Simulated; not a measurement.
Results of a calculation; reference values are marked as such.
Species: Fl15+. Configuration: [Rn] 5f(5/2: 6, 7/2: 7) (not the ground configuration).

Level of theory: Dirac Kohn-Sham, relativistic LDA (MacDonald-Vosko exchange, VWN5 correlation), spin-unpolarised, spherical densities, finite nucleus; Fermi nuclear charge, rms radius 6.1 fm (estimated from 0.836 A^(1/3) + 0.57 fm) (a radial shooting solver on a logarithmic mesh with Libxc functionals).

Energy parts (eV):
total: -1346799.05
kinetic: 1950001.06
electron-nucleus: -3732605.34
Hartree: 450242.84
exchange-correlation: -14437.61

Orbitals (lengths in bohr, moments of r in powers of bohr):
\begin{tabular}{lrrr}
orbital & occ. & eigenvalue (eV) & <r^2> \\ \hline
1s1/2 & 2 & -199323.7 & 0.0001339 \\
2s1/2 & 2 & -41084.62 & 0.001893 \\
2p1/2 & 2 & -40112.11 & 0.001207 \\
2p3/2 & 4 & -28348.09 & 0.002351 \\
3s1/2 & 2 & -11265.13 & 0.01255 \\
3p1/2 & 2 & -10777.37 & 0.01090 \\
3p3/2 & 4 & -7918.468 & 0.01684 \\
3d3/2 & 4 & -7145.815 & 0.01228 \\
3d5/2 & 6 & -6664.428 & 0.01377 \\
4s1/2 & 2 & -3439.373 & 0.05634 \\
4p1/2 & 2 & -3196.756 & 0.05438 \\
4p3/2 & 4 & -2375.687 & 0.07818 \\
4d3/2 & 4 & -1996.674 & 0.07378 \\
4d5/2 & 6 & -1865.600 & 0.08046 \\
4f5/2 & 6 & -1365.974 & 0.06826 \\
4f7/2 & 8 & -1326.953 & 0.07117 \\
5s1/2 & 2 & -1104.111 & 0.2151 \\
5p1/2 & 2 & -993.6997 & 0.2217 \\
5p3/2 & 4 & -752.4840 & 0.3136 \\
5d3/2 & 4 & -590.6954 & 0.3476 \\
5d5/2 & 6 & -556.3175 & 0.3782 \\
5f5/2 & 6 & -361.7924 & 0.4773 \\
5f7/2 & 7 & -353.9109 & 0.4965 \\
6s1/2 & 2 & -411.7291 & 0.8144 \\
6p1/2 & 2 & -368.5087 & 0.8914 \\
6p3/2 & 4 & -305.9688 & 1.229 \\
\end{tabular}

The highest occupied level is 6p3/2 at -305.97 eV. The density falls to 0.001 e/bohr^3 at r = 2.15 bohr. The electron density at the nucleus is 4.096e+07 e/bohr^3.

Time and hardware: the calculation behind this needed 0.18 s of wall time on one thread (processor not recorded).
